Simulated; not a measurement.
A set of 12 reactions (ligand exchange), with CCSD(T)/CBS values in kJ/mol:

| reaction | ΔE |
| --- | --- |
| `[CH3][AlH][GeH3]` + `BNC=C` → `B[N]([GeH3])C=C` + `[CH3][AlH2]` | 31.3 |
| `N[SiH](N)[Ga]([F])[Cl]` + CH₃OH → `CO[SiH](N)N` + `[F][GaH][Cl]` | -90.1 |
| `N[SiH](N)S` + CH₃OH → `CO[SiH](N)N` + H₂S | -46.2 |
| `N[SiH](F)[Si](N)(Cl)Cl` + HCl → `N[SiH](Cl)[Si](N)(Cl)Cl` + H–F | 34.0 |
| `C=C[Si@H](O)[Si@@H](O)Cl` + `O[SiH](O)S` → `O[SiH](O)S[SiH](O)Cl` + `C=C[SiH2]O` | -89.0 |
| `[SiH3][O][Cd][O][SiH3]` + `C=C(O)Cl` → `C=C(Cl)O[SiH3]` + `[OH][Cd][O][SiH3]` | 16.7 |
| `B[SiH]1BS1` + H₂Se → `[SeH][SiH]1BS1` + BH₃ | -65.4 |
| `[CH3][AlH][GeH3]` + `N=C=O` → `[CH3][AlH][N]=C=O` + GeH₄ | -125.9 |
| `C[O][Cd][F]` + HCl → `C[O][Cd][Cl]` + H–F | -90.2 |
| `[AlH2][SiH2][GeH3]` + `F/C=C\S` → `F/C=C/[S][AlH2]` + `[SiH3][GeH3]` | -94.0 |
| `O=[CH][GeH2][SeH]` + CH₃OH → `C[O][GeH2][SeH]` + `C=O` | -54.4 |
| `C[Se][BH][AlH2]` + `C/C=C/N` → `C/C=C\[NH][AlH2]` + `B[Se]C` | -123.9 |

Program: an electronic-structure code. Geometries: PBE0-D4/def2-TZVP. ΔE: electronic, gas phase. CCSD(T)/CBS is the MP2 limit (def2-TZVPP, def2-QZVPP) plus CCSD(T) − MP2 in def2-TZVPP, frozen cores. This one scheme is used for every species. Double bonds are as drawn, so ΔE can hold a change between cis and trans. DFT in def2-TZVPP. B3LYP here is the variant with VWN-RPA as its local correlation; programs differ in this. Elements past krypton have def2 core potentials. For Cd, Ga, Ge, Se outer-core shells are correlated without core-valence functions, which leaves a few kJ/mol of doubt a bond. Scalar relativity is left out up to krypton. One conformer a species, not always the lowest.

Task: Give the mean, mean absolute and largest difference (level minus CCSD(T)/CBS, kJ/mol) for: PBE-D4, r2SCAN-D4, B2PLYP, PBE, PBE0, B3LYP, HF/def2-TZVPP, MP2/def2-TZVPP, SCS-MP2/def2-TZVPP, CCSD/def2-TZVPP, HF/def2-QZVPP, MP2/def2-QZVPP, HF/CBS(def2), CCSD/CBS(def2). (Best estimate.)

Result: the program gave:
```
             level  mean  mean absolute  largest
            PBE-D4  11.6           13.2     24.3
         r2SCAN-D4   3.8            4.3     12.3
            B2PLYP   1.0            4.2      9.0
               PBE  13.7           14.2     24.7
              PBE0   8.7            8.7     20.9
             B3LYP   6.4            7.4     16.2
     HF/def2-TZVPP  -4.4           11.6    -26.1
    MP2/def2-TZVPP  -6.7            7.1    -11.8
SCS-MP2/def2-TZVPP  -5.1            7.2    -11.8
   CCSD/def2-TZVPP   0.2            4.5     -8.5
     HF/def2-QZVPP  -4.7           11.9    -28.0
    MP2/def2-QZVPP  -6.8            7.0    -12.7
      HF/CBS(def2)  -4.7           11.9    -28.3
    CCSD/CBS(def2)   0.1            1.9      3.0
```

The largest T1 diagnostic in the set is 0.020, for `B[SiH]1BS1` (customary mark 0.02).

CCSD(T)/CBS is a level of theory with its own doubt, and the functionals carry their triple-zeta basis error, so these figures describe this set and don't rank the functionals.

Wall times of runs on species here (2 to 14 atoms): PBE-D4/def2-TZVPP single point (42 runs), 0.2 to 14 s each on 2 to 4 threads, plus one NVIDIA H100 GPU for 8 of the runs; PBE0-D4/def2-TZVPP single point (42 runs), 0.15 to 15 s each on 2 to 4 threads, plus one NVIDIA H100 GPU for 8 of the runs; CCSD(T)/def2-QZVPP single point (11 runs), 0.75 s to 6.2 min each on 2 threads, plus one NVIDIA H100 GPU for one of the runs; MP2/def2-QZVPP single point (31 runs), 3.9 to 44 s each on 2 to 4 threads, plus one NVIDIA H100 GPU for 9 of the runs; PBE0-D4/def2-TZVP relaxation (42 runs), 0.6 s to 3.4 min each on 2 to 4 threads, plus one NVIDIA H100 GPU for 9 of the runs; PBE0-D4/def2-TZVP vibrational analysis (30 runs), 1.2 s to 4 min each on 2 to 4 threads, plus one NVIDIA H100 GPU for 2 of the runs. They ran on various AMD EPYC, Arm Neoverse and Intel Xeon processors (where recorded). Some hosts and some GPUs were shared, and the program was a development build.
